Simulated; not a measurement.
Reactions of CH₈NPSi (`NC[SiH2]P`).

Calculated with an electronic-structure code (gas phase, PBE0-D4/def2-TZVP geometries, no zero-point term in ΔE). CCSD(T)/CBS is the MP2 limit (def2-TZVPP, def2-QZVPP) plus CCSD(T) − MP2 in def2-TZVPP, frozen cores. This one scheme is used for every species. One conformer a species, not always the lowest.

(1) Order these by ΔE at CCSD(T)/CBS, lowest first. (Estimate.)
A. `NC[SiH2]P` + NH₃ → `NC[SiH2]N` + PH₃
B. `NC[SiH2]P` + `O=C=NBF` → `NC[SiH2]BF` + `O=C=NP`
C. `NC[SiH2]P` + `B[SiH2]OCC` → `B[SiH2]CN` + `CCO[SiH2]P`
D. `NC[SiH2]P` + `BNC` → `BN(C)CN` + `[SiH3]P`
E. `NC[SiH2]P` + `CCO` → `CCO[SiH2]P` + CH₃NH₂
F. `NC[SiH2]P` + NH₃ → `N[SiH2]P` + CH₃NH₂

Largest T1 diagnostic: 0.017, for `O=C=NP`.

Answers

(1) E (-24.5 kcal/mol), F (-12.4 kcal/mol), A (-6.5 kcal/mol), C (-0.3 kcal/mol), D (+7.2 kcal/mol), B (+43.2 kcal/mol).

Wall-clock times of runs on species here: PBE0-D4/def2-TZVP vibrational analysis (11 runs), 7.5 s to 3.8 min each. They ran on 2 to 4 threads of various AMD EPYC and Arm Neoverse processors (where recorded). Some shared hosts; development build.
